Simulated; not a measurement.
A set of 12 reactions (group exchange), with CCSD(T)/CBS values in kJ/mol:

| reaction | ΔE |
| --- | --- |
| `CB([SiH3])BS` + `C=C(F)Cl` → `CB([SiH3])Cl` + `C=C(F)BS` | -188.3 |
| `[O]=[Mo]([OH])([F])([Cl])[Cl]` + `CC(C)(C)Cl` → `[O]=[Mo]([F])([Cl])([Cl])[Cl]` + `CC(C)(C)O` | 9.9 |
| `[NH2][Zn][CH2]C=O` + `OCF` → `[NH2][Zn][CH2]F` + `O=CCO` | 75.3 |
| `B[Si](Cl)(Cl)Cl` + `CC(C)C(N)=O` → `CC(C)[Si](Cl)(Cl)Cl` + `BC(N)=O` | -52.1 |
| `F[SiH](F)/C=C\[SiH3]` + `CF` → `FC/C=C/[SiH3]` + `F[SiH2]F` | 20.5 |
| `C[S][GaH2]` + `BC(C)(C)C` → `[BH2][GaH2]` + `CSC(C)(C)C` | 136.6 |
| `[O]=[Mo]([OH])([F])([Cl])[Cl]` + `OCS` → `[O]=[Mo]([OH])([OH])([Cl])[Cl]` + `FCS` | -7.8 |
| `C[BH][AlH][OH]` + `N[SiH]1C=N1` → `CB[Si]1(N)C=N1` + `[OH][AlH2]` | -27.6 |
| `[OH][SnH]([F])[F]` + `C=C=CCCl` → `[OH][SnH]([F])[CH2]Cl` + `C=C=CF` | 149.8 |
| `CC(F)CCl` + `OBCl` → `OB(Cl)CCl` + `CCF` | -28.6 |
| `N[SiH2]OC=O` + `COCOC` → `CO[SiH2]N` + `COCOC=O` | 9.1 |
| `BN(CC)C(C)(C)C` + `[F][GaH][Cl]` → `C[C](C)(C)[Ga]([F])[Cl]` + `BNCC` | -53.4 |

Computed with an electronic-structure code on PBE0-D4/def2-TZVP structures; ΔE is electronic, products minus reactants. CBS: MP2 limit from def2 TZ/QZ plus the TZ coupled-cluster correction, frozen cores. This one scheme is used for every species. Double bonds are as drawn, so ΔE can hold a change between cis and trans. DFT in def2-TZVPP. B3LYP here is the variant with VWN-RPA as its local correlation; programs differ in this. Elements past krypton have def2 core potentials. For Ga, Mo, Sn outer-core shells are correlated without core-valence functions, which leaves a few kJ/mol of doubt a bond. Scalar relativity is left out up to krypton. Each species was taken in one conformer, which may not be the lowest. Close contacts that the SMILES don't draw, and that count in the energies: O···B 1.68 Å in `BC(N)=O`.

**Question.** Give the mean, mean absolute and largest difference (level minus CCSD(T)/CBS, kJ/mol) for: PBE-D4, r2SCAN-D4, PBE0-D4, B3LYP-D4, ωB97M-V, B2PLYP, r2SCAN, B3LYP, HF/def2-TZVPP, SCS-MP2/def2-TZVPP, CCSD(T)/def2-TZVPP, MP2/def2-QZVPP, SCS-MP2/def2-QZVPP, MP2/CBS(def2). (Estimate.)

**Answer.** Computed: 
```
             level  mean  mean absolute  largest
            PBE-D4  -3.0            6.8     16.3
         r2SCAN-D4  -1.0            4.4    -13.1
           PBE0-D4  -1.0            4.2     10.9
          B3LYP-D4  -1.1            3.4     -8.1
           ωB97M-V  -0.3            3.5    -12.1
            B2PLYP  -0.8            2.9      7.2
            r2SCAN  -1.1            4.6    -11.9
             B3LYP  -1.4            5.5    -15.3
     HF/def2-TZVPP   5.4           10.6     40.3
SCS-MP2/def2-TZVPP   0.3            2.5      5.5
CCSD(T)/def2-TZVPP   0.0            1.9      6.0
    MP2/def2-QZVPP  -0.5            4.0    -11.2
SCS-MP2/def2-QZVPP   0.6            2.4      7.8
     MP2/CBS(def2)  -0.6            4.0    -10.9
```

The largest T1 diagnostic in the set is 0.024, for `[O]=[Mo]([OH])([OH])([Cl])[Cl]` (customary mark 0.02).

CCSD(T)/CBS is a level of theory with its own doubt, and the functionals carry their triple-zeta basis error, so these figures describe this set and don't rank the functionals.

Wall times of runs on species here (4 to 24 atoms): PBE-D4/def2-TZVPP single point (47 runs), 0.55 to 14 s each on 2 to 4 threads, plus one NVIDIA H100 GPU for 6 of the runs; B3LYP-D4/def2-TZVPP single point (47 runs), 0.75 to 16 s each on 2 to 4 threads, plus one NVIDIA H100 GPU for 6 of the runs; B97M-V/def2-TZVPP single point (38 runs), 1.9 to 17 s each on 2 to 4 threads, plus one NVIDIA H100 GPU for 5 of the runs; MP2/def2-QZVPP single point (39 runs), 3.5 to 53 s each on 2 to 4 threads, plus one NVIDIA H100 GPU for 7 of the runs; PBE0-D4/def2-TZVP relaxation (47 runs), 2.6 s to 4.2 min each on 2 to 4 threads, plus one NVIDIA H100 GPU for 8 of the runs; PBE0-D4/def2-TZVP vibrational analysis (34 runs), 4.1 s to 7.9 min each on 2 to 4 threads, plus one NVIDIA H100 GPU for 3 of the runs. They ran on various AMD EPYC, Arm Neoverse and Intel Xeon processors (where recorded). Some hosts and some GPUs were shared, so the times are rough. The program was a development build.
